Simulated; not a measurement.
Question: The rutherfordium ion Rf3+, [Rn] 5f14 7s1. Method: non-relativistic Kohn-Sham, PBE, spin-polarised, spherical densities, point nucleus; computed with a radial shooting solver on a logarithmic mesh with Libxc functionals. Every spin shell is full or empty, so the densities are truly spherical. Functionals are evaluated on that one density, not self-consistently. Rank these exchange functionals by their error against the exact value of the orbitals, and give that value: LDA, PBEsol, RPBE, PW86, WC, AM05, EV93, revTPSS, SCAN, r2SCAN, MS2, Tao-Mo, TASK, MVS.

Answer: Exact: -527.299 hartree. From best to worst, with 100 (|E| - |E exact|)/|E exact| (equal figures are ties): SCAN 0.00, MVS +0.04, RPBE -0.21, r2SCAN -0.23, PW86 -0.45, WC -0.54, EV93 -0.55, MS2 -0.66, Tao-Mo -0.81, revTPSS -0.86, PBEsol -1.59, TASK -1.62, AM05 -3.20, LDA -3.35.

Time and hardware: the calculation behind this took 0.51 s of wall time on one thread (processor not recorded).
